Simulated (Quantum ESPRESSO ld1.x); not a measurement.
The numbers below are computed, except where a source is named.
The aim is neutral berkelium in [Rn] 5f9 7s2. This ld1.x (Quantum ESPRESSO 7.5) run was made with `OMP_NUM_THREADS=1 ld1.x < ld1.in > ld1.out`. Can the result be used? Name any fault.

```
 &input
    zed=97.0,
    iswitch=1,
    rel=1,
    dft='PZ',
    config='[Yb] 5f9 7s2',
    prefix='ld1',
    max_out_wfc=37,
    file_charge='ld1.rho',
 /
```

Output (excerpt):

```
     Program LD1 v.7.5 starts

 %%%%%%%%%%%%%%%%%%%%%%%%%%%%%%%%%%%%%%%%%%%%%%%%%%%%%%%%%%%%%%%%%%%%%%%%%%%%%%
     Error in routine el_config (1):
     wrong core: Yb
 %%%%%%%%%%%%%%%%%%%%%%%%%%%%%%%%%%%%%%%%%%%%%%%%%%%%%%%%%%%%%%%%%%%%%%%%%%%%%%

     stopping ...
```

Answer. No (refused). The line at issue: config='[Yb] 5f9 7s2'. The program stops in el_config with "wrong core: Yb": the cores known are He, Ne, Ar, Kr, Xe, Hg and Rn. The sound input gives -32061.822 hartree.
